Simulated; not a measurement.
All-electron atom: Mo4+ in [Ar] 3d10 4s2 4p5 4d3 (not the ground configuration).

All-electron calculation, scalar-relativistic Kohn-Sham, PBEsol, spin-polarised, spherical densities, finite nucleus; open shells are filled with parallel spins first (spin-orbit coupling, left out, can overturn this in heavy ions); Fermi nuclear charge, rms radius 4.4091 fm. Program: a radial shooting solver on a logarithmic mesh with Libxc functionals.

Energy parts (eV):
part                       energy
total                 -109984.261
kinetic                113396.957
electron-nucleus      -263214.457
Hartree                 43092.974
exchange-correlation    -3259.735

Orbitals (lengths in bohr, moments of r in powers of bohr; r(max) is where P^2 peaks):
| orbital | occ. | eigenvalue (eV) | r(max) | <1/r> | <r> |
|---|---|---|---|---|---|
| 1s up | 1 | -19862.25 | 0.02288 | 43.53 | 0.03518 |
| 1s down | 1 | -19862.07 | 0.02288 | 43.53 | 0.03518 |
| 2s up | 1 | -2850.308 | 0.1297 | 9.800 | 0.1538 |
| 2s down | 1 | -2849.726 | 0.1297 | 9.800 | 0.1538 |
| 2p up | 3 | -2554.287 | 0.1036 | 9.530 | 0.1340 |
| 2p down | 3 | -2553.759 | 0.1036 | 9.531 | 0.1340 |
| 3s up | 1 | -527.6686 | 0.3837 | 3.365 | 0.4291 |
| 3s down | 1 | -527.1899 | 0.3838 | 3.365 | 0.4289 |
| 3p up | 3 | -430.6813 | 0.3771 | 3.202 | 0.4306 |
| 3p down | 3 | -430.1431 | 0.3773 | 3.202 | 0.4304 |
| 3d up | 5 | -272.7867 | 0.3221 | 2.970 | 0.4150 |
| 3d down | 5 | -272.0835 | 0.3223 | 2.972 | 0.4146 |
| 4s up | 1 | -114.4781 | 0.9819 | 1.256 | 1.084 |
| 4s down | 1 | -110.7914 | 0.9773 | 1.265 | 1.080 |
| 4p up | 3 | -87.7563 | 1.056 | 1.131 | 1.187 |
| 4p down | 2 | -83.9175 | 1.051 | 1.136 | 1.184 |
| 4d up | 3 | -48.9621 | 1.263 | 0.8794 | 1.487 |
| 4d down | 0 | -45.1813 | 1.260 | 0.8720 | 1.506 |

The highest occupied level is 4d up at -48.962 eV. The density falls to 0.001 e/bohr^3 at r = 3.08 bohr. The spin density at the nucleus is -3.194 e/bohr^3 (1s -0.491, 2s -0.689, 3s 0.380, 4s -2.394).

Cost: the run behind this took 0.24 s on one thread (processor not recorded).
